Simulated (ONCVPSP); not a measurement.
## How hard is this Np (Z = 93) ONCV potential?

* Element: neptunium
* Generator: ONCVPSP 4.0.1
* Type: optimised norm-conserving Vanderbilt (ONCV)
* Functional: Wu-Cohen
* Relativity: fully relativistic
* Frozen core: [Xe] 4f14 5d10
* Valence charge: 15
* Reference configuration: 5f4 6s2 6p6 6d1 7s2
* Partial waves: 6s+7s: rc 2.65 bohr, ncon 4, nbas 9, qcut 4.9 1/bohr, 2 projectors; 6p: rc 2.45 bohr, ncon 4, nbas 7, qcut 4.7 1/bohr, 3 projectors, debl 1.4 Ha; 6d: rc 3.20 bohr, ncon 4, nbas 8, qcut 4.1 1/bohr, 1 projector; 5f: rc 1.08 bohr, ncon 3, nbas 8, qcut 9.8 1/bohr, 2 projectors, debl 1.6 Ha
* Local potential: polynomial inside 1.08 bohr (lpopt 1, dvloc0 3 Ha)
* Core correction: Teter function, fcfact 2.5, rcfact 1.65

Open shells are filled in proportion to 2j + 1.

Q: For each optimised wave give the share of its norm inside rc, the residual kinetic energy above qcut (Ha) and the cutoffs (Ha) for errors of 10, 1, 0.1 and 0.01 mHa per electron.

A:

| wave | norm inside rc | residual KE | 10 mHa | 1 mHa | 0.1 mHa | 0.01 mHa |
| --- | --- | --- | --- | --- | --- | --- |
| 6s | 0.986 | 5.3e-07 | 3.0 | 7.2 | 9.0 | 10.5 |
| 7s | 0.142 | 2.0e-06 | 2.6 | 7.2 | 9.3 | 11.1 |
| 6p j=3/2 | 0.843 | 4.4e-05 | 3.5 | 8.1 | 10.2 | 21.9 |
| p projector 2 j=3/2 | 0.079 | 9.4e-05 | 3.3 | 8.2 | 11.2 | 25.7 |
| p projector 3 j=3/2 | 0.124 | 7.0e-04 | 6.2 | 10.5 | 17.3 | 30.0 |
| 6p j=1/2 | 0.930 | 1.3e-05 | 4.7 | 5.9 | 7.4 | 12.4 |
| p projector 2 j=1/2 | 0.097 | 8.0e-05 | 4.2 | 5.7 | 10.7 | 28.2 |
| p projector 3 j=1/2 | 0.148 | 5.6e-04 | 5.2 | 9.8 | 17.4 | 31.4 |
| 6d j=5/2 | 0.548 | 1.8e-07 | 3.4 | 4.8 | 6.1 | 7.0 |
| 6d j=3/2 | 0.611 | 8.0e-07 | 3.8 | 5.2 | 6.4 | 7.4 |
| 5f j=7/2 | 0.351 | 3.4e-03 | 43.0 | 83.8 | 258.2 | not reached |
| f projector 2 j=7/2 | 0.113 | 2.3e-03 | 41.4 | 52.2 | 124.7 | 350.2 |
| 5f j=5/2 | 0.373 | 4.1e-03 | 43.8 | 108.7 | 280.2 | not reached |
| f projector 2 j=5/2 | 0.113 | 2.6e-03 | 41.9 | 52.9 | 133.2 | 380.9 |

The occupied waves need 109 Ha and 280 Ha for 1 and 0.1 mHa. Note: ghosts flagged at negative energy: s at -97.9 eV; GHOST(+) flagged for d5/2 at 14.6 eV, d3/2 at 19.5 eV, p3/2 at 101.2 eV, p1/2 at 138.4 eV. A true bound ghost makes a file unfit for plane-wave use. 1 of 4 tests not solved or not reliable.

The ONCVPSP run behind this took 13 s on one thread (processor not recorded).
